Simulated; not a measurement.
**Which method gave which barrier?**

Saddle point of CH4AlClF2, singlet (AlClF₂ ([F][Al]([F])[Cl]) + CH₄ → CH₃AlF₂ ([CH3][Al]([F])[F]) + HCl (still joined by a long Al–Cl bond); bonds formed: Al1–C6, Cl2–H5; bonds broken: H5–C6; bonds weakened to dative contacts: Al1–Cl2), PBE0-D4/def2-TZVP structure:

Al1  (-0.892, -0.226, -0.530)
Cl2  (0.142, -2.262, 0.118)
F3  (-0.876, -0.188, -2.174)
F4  (-2.337, -0.140, 0.250)
H5  (0.660, -0.957, 0.389)
C6  (0.625, 0.728, 0.373)
H7  (0.164, 1.279, 1.197)
H8  (1.568, 0.336, 0.779)
H9  (0.946, 1.430, -0.405)
(Å)

Computed with an electronic-structure code (basis: def2-TZVPP, with def2-QZVPP for the basis limit); correlated methods freeze the cores. Extrapolation: Hartree–Fock as exp(−7.88 √X), correlation as X^−2.97. Four methods, as single points on the PBE0-D4 structures, gave these electronic barriers from the start structure: 1.611, 1.766, 1.911, 2.447 eV.

Question: The methods were, in alphabetical order, HF, MP2, PBE-D4, r2SCAN-D4. Which gave which? (Judge from chemistry; the calculation decides.)

Answer: By the calculation: PBE-D4 1.611; r2SCAN-D4 1.766; MP2 1.911; HF 2.447 eV. For comparison, CCSD(T) at an estimated basis limit (MP2 extrapolated from triple and quadruple zeta, plus CCSD(T) − MP2 in triple zeta) gives 1.953 eV.

The T1 diagnostic stays at or below 0.012.

Labels in which every atom is bracketed show which atoms are joined, not bond orders.

For scale, one of the runs: CCSD(T)/def2-TZVPP, 233 basis functions, launched by `dft run in.yaml --threads 4 --pin off --events-out ev --progress --plain --max-ram 9574MiB`. Time: 98 s of wall clock on 4 CPU threads of an Arm Neoverse V2; the host was shared. Peak host memory: 4.1 GiB.
